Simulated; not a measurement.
The numbers below are computed, except where a source is named.
Neutral darmstadtium inside a hard spherical wall (all orbitals vanish at R), configuration held at [Rn] 5f14 6d9 7s1 and not refilled when levels cross. Code: a radial shooting solver on a logarithmic mesh with Libxc functionals. Model: scalar-relativistic Kohn-Sham, r2SCAN, spin-unpolarised, spherical densities, finite nucleus; meta-GGA in the generalised Kohn-Sham scheme; Fermi nuclear charge, rms radius 6.05 fm (estimated from 0.836 A^(1/3) + 0.57 fm). Eigenvalues in eV, with the zero of energy where the potential of the charges vanishes at infinity; a dash marks a level that is unbound or too diffuse for the functional's potential to be trusted. A positive occupied level is held by the wall or, in an anion where self-interaction has pushed it up, behind a barrier. The pressure on the wall is -dE/dV.

R (bohr),E (hartree),kinetic (hartree),e(5f),e(6p),e(7s),e(6d),"e(7p, empty)","e(7d, empty)",pressure (GPa)
free,-44680.0211,58219.619,-56.511,-53.936,-8.085,-5.839,-,-,0
7,-44680.0167,58219.662,-56.286,-53.718,-7.911,-5.648,0.635,7.694,0.307
5,-44679.9353,58220.210,-54.375,-51.918,-6.238,-4.050,4.759,18.445,12.2
3.5,-44679.0737,58224.507,-45.477,-44.007,3.955,3.782,23.121,51.546,309
3,-44677.7068,58230.617,-37.261,-37.019,16.216,11.847,42.975,81.397,1120
2.5,-44673.7642,58247.557,-21.700,-23.663,45.303,29.061,86.335,139.96,4950
2,-44660.0797,58303.770,11.518,8.238,124.98,72.570,193.48,271.82,29400

Cost: 7 timed runs behind this needed 0.17 to 0.19 s of wall time each (median 0.18 s), on one thread (processor not recorded).
